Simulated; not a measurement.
Bk3+, configuration [Rn] 5f8. Calculated with a radial shooting solver on a logarithmic mesh with Libxc functionals: scalar-relativistic Kohn-Sham, LDA (Slater exchange, Perdew-Wang correlation), spin-unpolarised, spherical densities, point nucleus.

Unscreened Slater integrals over Kohn-Sham orbitals (hartree).

| integral | value |
|---|---|
| F0(5f,5f) | 0.78555 |
| F2(5f,5f) | 0.38874 |
| F4(5f,5f) | 0.25319 |
| F6(5f,5f) | 0.18565 |
| F0(5f,6p) | 0.62528 |
| F2(5f,6p) | 0.27691 |
| G2(5f,6p) | 0.18200 |
| G4(5f,6p) | 0.13446 |
| F0(5f,6s) | 0.72159 |
| G3(5f,6s) | 0.22722 |
| F0(5f,5d) | 0.91763 |
| F2(5f,5d) | 0.43583 |
| F4(5f,5d) | 0.28122 |
| G1(5f,5d) | 0.51953 |
| G3(5f,5d) | 0.32113 |
| G5(5f,5d) | 0.22927 |
| F0(6p,6p) | 0.55425 |
| F2(6p,6p) | 0.30376 |
| F0(6p,6s) | 0.60653 |
| G1(6p,6s) | 0.37347 |
| F0(6p,5d) | 0.67702 |
| F2(6p,5d) | 0.22303 |
| G1(6p,5d) | 0.063715 |
| G3(6p,5d) | 0.061194 |
| F0(6s,6s) | 0.68553 |
| F0(6s,5d) | 0.80709 |
| G2(6s,5d) | 0.13910 |
| F0(5d,5d) | 1.1406 |
| F2(5d,5d) | 0.60301 |
| F4(5d,5d) | 0.41130 |

Derived for the open shells (J is the average intra-shell exchange parameter used in DFT+U). 5f: F4/F2 = 0.651, F6/F2 = 0.478, J = (286 F2 + 195 F4 + 250 F6)/6435 = 0.03216 hartree.

The calculation behind this took 0.26 s of wall time on one thread (processor not recorded).
